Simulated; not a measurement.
Rb10+, configuration [Ar] 3d9. Calculated with a radial shooting solver on a logarithmic mesh with Libxc functionals: non-relativistic Kohn-Sham, OLYP, spin-polarised, spherical densities, point nucleus; open shells are filled with parallel spins first (spin-orbit coupling, left out, can overturn this in heavy ions); relativity is left out, which matters for an element this heavy.

Local quantities along the radius. ELF = 1/(1 + alpha^2) is the electron localisation function; alpha = (tau - tau_W)/tau_unif compares the Pauli kinetic energy density with that of the uniform gas (summed over spins); r v_xc is r times the local exchange-correlation potential of spin up (hartree bohr); 4 pi r^2 rho is in e/bohr; s = |grad rho|/(2 (3 pi^2)^(1/3) rho^(4/3)) is the reduced gradient.

r (bohr)    ELF    alpha    r v_xc  4 pi r^2 rho       s
0.001745  1.000  0.01771  -0.06588         1.177  0.3816
0.002254  1.000  0.01863  -0.08181         1.891  0.3864
0.002888  1.000  0.01984   -0.1011         2.964  0.3924
0.003731  1.000  0.02158   -0.1258         4.646  0.4004
0.004781  0.999  0.02396   -0.1552         7.060  0.4107
0.006176  0.999  0.02756   -0.1920         10.63  0.4246
0.007914  0.999  0.03281   -0.2342         15.35  0.4425
0.01022   0.998  0.04140   -0.2846         21.61  0.4670
0.0131    0.997  0.05532   -0.3392         28.74  0.4987
0.01692   0.993  0.08121   -0.3990         36.30  0.5423
0.02169   0.983   0.1302   -0.4556         42.32  0.5975
0.02801   0.946   0.2386   -0.5044         45.34  0.6670
0.0359    0.816   0.4751   -0.5309         44.20  0.7308
0.046     0.525   0.9513   -0.5296         40.38  0.7338
0.05942   0.310    1.493   -0.5380         37.81  0.5774
0.07614   0.360    1.332   -0.6387         40.94  0.3542
0.09836   0.611   0.7979   -0.7648         49.31  0.2905
0.126     0.769   0.5487   -0.8741         54.78  0.3802
0.1628    0.726   0.6146   -0.9266         49.64  0.5321
0.2086    0.427    1.158   -0.8775         37.57  0.6078
0.2695    0.270    1.645   -0.9049         31.20  0.3725
0.3454    0.524   0.9538    -1.065         35.09  0.2232
0.4461    0.759   0.5641    -1.199         37.03  0.3537
0.5717    0.776   0.5366    -1.208         27.69  0.5980
0.7385    0.619   0.7852   -0.9982         13.08   1.043
0.9464    0.260    1.688   -0.5440         3.850   1.947
1.213     0.034    5.306   -0.5902        0.6664   4.127
1.567     0.001    26.21   -0.8301       0.05652   11.12
2.007     0.000    208.1   -0.3011      0.002175   39.74

On this mesh the ELF has minima near r = 0.068, 0.27 bohr, which separate the shells, and maxima near 0.14 (0.78), 0.50 (0.79).

Run time: the calculation behind this needed 0.13 s of wall time on one thread of AMD EPYC 7R43. The host was shared with other jobs.
